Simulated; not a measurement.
Consider the formal exchange of groups at a C–N bond: `CN[Si](F)(F)NC` + `OC1C=C1` → `CC1(O)C=C1` + `CN[Si](N)(F)F`.

Computed with an electronic-structure code on PBE0-D4/def2-TZVP structures; ΔE is electronic, products minus reactants. CBS: MP2 limit from def2 TZ/QZ plus the TZ coupled-cluster correction, frozen cores. DFT in def2-TZVPP. B3LYP here is the variant with VWN-RPA as its local correlation; programs differ in this. One conformer a species, not always the lowest.

`CN[Si](F)(F)NC`:

Cartesian coordinates in Å:
```
C -2.042 0.307 1.308
N -0.821 -0.279 0.792
Si 0.664 0.487 0.587
F 0.312 2.021 0.335
F 1.625 0.526 1.858
N 1.569 -0.276 -0.609
C 1.118 -0.584 -1.950
H -1.982 1.393 1.236
H -2.221 0.051 2.358
H -2.909 -0.013 0.724
H -0.825 -1.286 0.771
H 2.566 -0.328 -0.482
H 1.488 0.129 -2.695
H 0.027 -0.557 -1.981
H 1.430 -1.588 -2.253
```

`OC1C=C1`:

Cartesian coordinates in Å:
```
O -0.777 -1.262 0.500
C -0.217 -0.281 -0.338
C 1.118 0.218 0.012
C 0.142 1.047 0.212
H -1.719 -1.308 0.321
H -0.517 -0.401 -1.380
H 2.167 -0.015 0.093
H -0.198 2.001 0.580
```

`CC1(O)C=C1`:

Z-matrix (Å, degrees):
```
C
C 1 1.502
H 1 1.093 2 110.3
H 1 1.090 2 110.6 3 -120.6
H 1 1.093 2 110.3 3 118.8
O 2 1.410 1 107.9 3 -59.4
C 2 1.480 1 123.9 3 152.7
C 2 1.479 1 123.9 3 88.6
H 6 0.961 2 107.9 1 -180.0
H 7 1.080 2 148.0 1 73.7
H 8 1.080 2 148.0 1 -73.7
```

`CN[Si](N)(F)F`:

```xyz
12

C    -0.813    0.664   -1.630
N    -0.695    0.149   -0.281
Si    0.686   -0.493    0.435
N     0.572   -0.383    2.112
F     1.913    0.260   -0.246
F     0.989   -2.029    0.146
H    -1.408    1.581   -1.650
H    -1.270   -0.056   -2.319
H     0.178    0.909   -2.014
H    -1.577   -0.047    0.165
H     1.038   -1.044    2.709
H     0.387    0.491    2.574
```

```tsv
level	ΔE (kJ/mol)	difference from CCSD(T)/CBS
r2SCAN-D4	-58.9	0.5
ωB97X-V	-54.0	5.4
ωB97M-V	-56.1	3.3
B3LYP	-51.8	7.6
MP2/def2-TZVPP	-62.0	-2.6
SCS-MP2/def2-TZVPP	-57.7	1.7
CCSD/def2-TZVPP	-56.2	3.2
MP2/def2-QZVPP	-63.1	-3.7
SCS-MP2/def2-QZVPP	-58.8	0.6
HF/CBS(def2)	-50.8	8.6
CCSD(T)/CBS	-59.4	0
```

Largest T1 diagnostic among the species: 0.011.

In def2-TZVPP, CCSD(T) changes the Hartree–Fock value by −6.8 kJ/mol (the triples alone add −1.4 kJ/mol) and MP2 changes it by −11.3 kJ/mol.

CCSD(T)/CBS has its own doubt, a few kJ/mol and more with outer-core shells, so smaller differences from it don't rank the levels.

Wall times of runs on species here (8 to 15 atoms): PBE0-D4/def2-TZVPP single point (4 runs), 2.1 to 4 s each on 2 to 4 threads, plus one NVIDIA H100 GPU for one of the runs; B97M-V/def2-TZVPP single point (2 runs), 6 to 7 s each on 2 to 4 threads; MP2/def2-QZVPP single point (4 runs), 5.5 to 39 s each on 2 to 4 threads, plus one NVIDIA H100 GPU for one of the runs; PBE0-D4/def2-TZVP vibrational analysis (2 runs), 1.7 to 1.8 min each on 2 to 4 threads. They ran on various AMD EPYC, Arm Neoverse and Intel Xeon processors. The hosts and some GPUs were shared with other jobs. The program was a development build.
